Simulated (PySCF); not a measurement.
Atomic charges by several schemes

C5H14N2Si2.
Geometry (GFN2-xTB, Å), atoms numbered from 1 in this order:
```xyz
23
C5H14N2Si2 angstrom
C     -2.123   -0.348   -1.209
N     -1.985   -0.196    0.219
C     -3.185    0.328    0.821
Si    -0.475    0.014    1.014
C      0.827   -1.076    0.154
Si     1.802   -0.319   -1.278
C      2.975    1.031   -0.573
C      3.862    0.463    0.387
N      4.559   -0.025    1.154
H     -2.285    0.615   -1.707
H     -2.982   -0.989   -1.428
H     -1.230   -0.806   -1.623
H     -3.067    0.364    1.900
H     -4.034   -0.318    0.580
H     -3.412    1.339    0.464
H      0.012    1.410    1.063
H     -0.712   -0.434    2.391
H      1.543   -1.371    0.921
H      0.352   -1.998   -0.181
H      2.626   -1.324   -1.963
H      0.969    0.371   -2.273
H      2.396    1.818   -0.090
H      3.564    1.480   -1.373
```

Density: PBE0/pcSseg-1 (PySCF); schemes: Mulliken, IAO, Hirshfeld and ESP-fitted. Isolated species at its GFN2-xTB geometry (one conformer only).

Problem. Give the atomic charges in each scheme.

Solution. In e:

```json
{"atom": "C1", "environment": "N-methyl carbon", "Mulliken": "-0.076", "IAO": "-0.291", "Hirshfeld": "-0.069", "ESP-fitted": "-0.284"}
{"atom": "N2", "environment": "silicon-bound nitrogen", "Mulliken": "-0.787", "IAO": "-0.507", "Hirshfeld": "-0.176", "ESP-fitted": "-0.221"}
{"atom": "C3", "environment": "N-methyl carbon", "Mulliken": "-0.069", "IAO": "-0.297", "Hirshfeld": "-0.068", "ESP-fitted": "-0.501"}
{"atom": "Si4", "environment": "SiH2 silicon", "Mulliken": "+0.823", "IAO": "+0.893", "Hirshfeld": "+0.365", "ESP-fitted": "+0.655"}
{"atom": "C5", "environment": "sp3 carbon bound to silicon", "Mulliken": "-0.896", "IAO": "-0.840", "Hirshfeld": "-0.246", "ESP-fitted": "-0.760"}
{"atom": "Si6", "environment": "SiH2 silicon", "Mulliken": "+0.671", "IAO": "+0.788", "Hirshfeld": "+0.361", "ESP-fitted": "+0.695"}
{"atom": "C7", "environment": "sp3 carbon bound to silicon", "Mulliken": "-0.508", "IAO": "-0.580", "Hirshfeld": "-0.132", "ESP-fitted": "-0.581"}
{"atom": "C8", "environment": "nitrile carbon", "Mulliken": "+0.028", "IAO": "+0.141", "Hirshfeld": "+0.078", "ESP-fitted": "+0.464"}
{"atom": "N9", "environment": "nitrile nitrogen", "Mulliken": "-0.255", "IAO": "-0.272", "Hirshfeld": "-0.243", "ESP-fitted": "-0.515"}
{"atom": "H10", "environment": "methyl hydrogen", "Mulliken": "+0.097", "IAO": "+0.117", "Hirshfeld": "+0.031", "ESP-fitted": "+0.116"}
{"atom": "H11", "environment": "methyl hydrogen", "Mulliken": "+0.111", "IAO": "+0.136", "Hirshfeld": "+0.041", "ESP-fitted": "+0.119"}
{"atom": "H12", "environment": "methyl hydrogen", "Mulliken": "+0.119", "IAO": "+0.136", "Hirshfeld": "+0.039", "ESP-fitted": "+0.114"}
{"atom": "H13", "environment": "methyl hydrogen", "Mulliken": "+0.119", "IAO": "+0.146", "Hirshfeld": "+0.046", "ESP-fitted": "+0.170"}
{"atom": "H14", "environment": "methyl hydrogen", "Mulliken": "+0.110", "IAO": "+0.136", "Hirshfeld": "+0.041", "ESP-fitted": "+0.177"}
{"atom": "H15", "environment": "methyl hydrogen", "Mulliken": "+0.098", "IAO": "+0.118", "Hirshfeld": "+0.032", "ESP-fitted": "+0.160"}
{"atom": "H16", "environment": "Si–H hydrogen", "Mulliken": "-0.134", "IAO": "-0.179", "Hirshfeld": "-0.097", "ESP-fitted": "-0.154"}
{"atom": "H17", "environment": "Si–H hydrogen", "Mulliken": "-0.098", "IAO": "-0.136", "Hirshfeld": "-0.083", "ESP-fitted": "-0.145"}
{"atom": "H18", "environment": "methylene hydrogen", "Mulliken": "+0.196", "IAO": "+0.180", "Hirshfeld": "+0.048", "ESP-fitted": "+0.221"}
{"atom": "H19", "environment": "methylene hydrogen", "Mulliken": "+0.181", "IAO": "+0.171", "Hirshfeld": "+0.048", "ESP-fitted": "+0.188"}
{"atom": "H20", "environment": "Si–H hydrogen", "Mulliken": "-0.049", "IAO": "-0.113", "Hirshfeld": "-0.074", "ESP-fitted": "-0.140"}
{"atom": "H21", "environment": "Si–H hydrogen", "Mulliken": "-0.070", "IAO": "-0.127", "Hirshfeld": "-0.075", "ESP-fitted": "-0.156"}
{"atom": "H22", "environment": "methylene hydrogen", "Mulliken": "+0.199", "IAO": "+0.190", "Hirshfeld": "+0.064", "ESP-fitted": "+0.191"}
{"atom": "H23", "environment": "methylene hydrogen", "Mulliken": "+0.190", "IAO": "+0.191", "Hirshfeld": "+0.069", "ESP-fitted": "+0.188"}
```

Mean size of the charges over all atoms: ESP-fitted 0.301 e, IAO 0.291 e, Mulliken 0.256 e, Hirshfeld 0.110 e. Each set sums to the total charge, 0, to within 0.001 e. The Mulliken scheme gives each basis function's population to the atom it is centred on and halves the overlap population of two atoms between them. The Hirshfeld scheme divides the density at each point in proportion to the densities of the neutral, spherically averaged free atoms.

Lowest charge. All schemes agree: Mulliken C5 (-0.896); IAO C5 (-0.840); Hirshfeld C5 (-0.246); ESP-fitted C5 (-0.760).

Highest charge. The schemes don't all agree: Mulliken Si4 (+0.823); IAO Si4 (+0.893); Hirshfeld Si4 (+0.365); ESP-fitted Si6 (+0.695).

Problem. Sum the charges by element.

Solution. 
| element | atoms | Mulliken | IAO | Hirshfeld | ESP-fitted |
| --- | --- | --- | --- | --- | --- |
| C | 5 | -1.521 | -1.867 | -0.437 | -1.663 |
| N | 2 | -1.042 | -0.778 | -0.419 | -0.735 |
| Si | 2 | +1.494 | +1.681 | +0.726 | +1.350 |
| H | 14 | +1.069 | +0.965 | +0.130 | +1.048 |

Problem. How many electrons does the ESP-fitted scheme count on N2?

Solution. Z − q = 7 − (-0.221) = 7.221.

These values come from a run that also computed NMR shieldings. The run took 40 s of wall time on one thread of an Intel Xeon 6975P-C, no GPU, shared host with 192 logical CPUs at a one-minute load of 75, and the process peaked at 1.1 GiB of memory.
